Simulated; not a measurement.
Compare A (`CNB(C)[SiH3]`) with its isomer B (`BCN[SiH2]C`).

Program: an electronic-structure code. Geometries: PBE0-D4/def2-TZVP. ΔE: electronic, gas phase. CCSD(T)/CBS adds triple-zeta CCSD(T) − MP2 to the extrapolated MP2 energy (def2 sets, frozen cores). DFT in def2-TZVPP. B3LYP here is the variant with VWN-RPA as its local correlation; programs differ in this. One conformer a species, not always the lowest.

A:

Z-matrix (Å, degrees):
```
C
N 1 1.446
H 1 1.094 2 111.2
H 1 1.094 2 111.3 3 120.5
H 1 1.088 2 110.1 3 -119.7
B 2 1.394 1 129.2 3 120.7
H 2 1.008 1 112.8 3 -59.4
Si 6 2.028 2 116.1 1 179.9
C 6 1.574 2 123.7 1 -0.2
H 8 1.493 6 112.3 2 121.4
H 8 1.493 6 112.1 2 -118.9
H 8 1.496 6 111.7 2 1.1
H 9 1.096 6 109.9 2 -121.0
H 9 1.093 6 115.9 2 1.2
H 9 1.096 6 110.1 2 123.5
```

B:

```xyz
15

B     2.306   -0.761    1.355
C     0.872   -0.365    0.939
N     0.505   -0.481   -0.451
Si   -1.091   -0.278   -1.055
C    -1.727    1.453   -0.762
H     3.074   -1.258    0.580
H     2.640   -0.598    2.492
H     0.243   -0.999    1.604
H     0.679    0.650    1.325
H     1.173   -0.987   -1.008
H    -1.022   -0.589   -2.509
H    -2.061   -1.221   -0.412
H    -1.095    2.193   -1.258
H    -2.746    1.555   -1.145
H    -1.752    1.687    0.306
```

(1) Which is lower in electronic energy at CCSD(T)/CBS, and by how much? (Estimate.)

(2) Give E(B) − E(A) in kcal/mol with B3LYP, ωB97M-V, B3LYP-D4, r2SCAN-D4, HF/def2-TZVPP, PBE-D4, CCSD/def2-TZVPP. (Estimate.)

Largest T1 diagnostic: 0.013.

Answers

(1) Computed: A, by 21.5 kcal/mol.

(2) The program gave: B3LYP 22.0, ωB97M-V 20.4, B3LYP-D4 22.1, r2SCAN-D4 22.7, HF/def2-TZVPP 16.2, PBE-D4 25.8, CCSD/def2-TZVPP 21.4. None reverses the order clearly.

From PBE to PBE0 (25 % exact exchange), in def2-TZVPP and without D4, E(B) − E(A) moves by −1.9 kcal/mol. In def2-TZVPP, CCSD(T) changes the Hartree–Fock value by +6.3 kcal/mol (the triples alone add +1.1 kcal/mol) and MP2 changes it by +4.6 kcal/mol.

Wall-clock times of runs on species here (15 atoms): PBE-D4/def2-TZVPP single point (2 runs), 3.6 to 3.8 s each; r2SCAN-D4/def2-TZVPP single point (2 runs), 6.5 s each; B3LYP-D4/def2-TZVPP single point (2 runs), 7 s each; wB97M-V/def2-TZVPP single point (2 runs), 16 s each; PBE0-D4/def2-TZVP relaxation (2 runs), 25 s to 2.6 min each; CCSD(T)/def2-TZVPP single point (2 runs), 17 to 18 min each. They ran on 4 threads of Arm Neoverse V1 (where recorded). Some hosts were shared with other jobs. The program was a development build.
